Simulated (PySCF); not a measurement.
Lowest empty level (eV) of eight compounds of closed-shell metals: PBE beside r2SCAN, computed with PySCF for isolated molecules in the bases named; differences from unrounded values. The eight are the first of their class met in an unordered collection, after screening for sound electronic states; none was chosen by its value. Each molecule has one DFT geometry for both levels.

```csv
molecule,basis,r2SCAN,PBE,difference
"Mg(SiH3)(OSiH3) (H6MgOSi2), SMILES [SiH3][Mg][O][SiH3]",def2-TZVP,-1.46,-1.90,-0.44
"C2H7BeNSe, SMILES C[N]([Be][SeH])C",def2-TZVP,-0.57,-1.00,-0.43
"Zn(SiH3)(OSiH3) (H6OSi2Zn), SMILES [SiH3][O][Zn][SiH3]",def2-TZVP,-1.49,-1.71,-0.23
"Zn(Br)(Me) (CH3BrZn), SMILES [CH3][Zn][Br]",def2-TZVPD,-1.19,-1.55,-0.37
"CH₅GaO₂, SMILES [CH3][Ga]([OH])[OH]",def2-TZVP,-0.66,-1.10,-0.44
"CH7AlP2, SMILES [CH3][Al]([PH2])[PH2]",def2-TZVP,-1.73,-1.96,-0.22
"Ga2(mu-Cl)2(H)4 (Cl2Ga2H4), SMILES [Cl][GaH2].[Cl][GaH2] (of the two monomers; the molecule is their bridged dimer), neutral, multiplicity 1",def2-TZVP,-1.47,-1.81,-0.34
"Zn(Me)(OSiH3) (CH6OSiZn), SMILES [O]([SiH3])[Zn][CH3]",def2-TZVP,-1.11,-1.45,-0.34
```

PBE lies below r2SCAN in 8 and above it in 0 of the eight; the mean signed difference is -0.35 and the largest -0.44 eV.
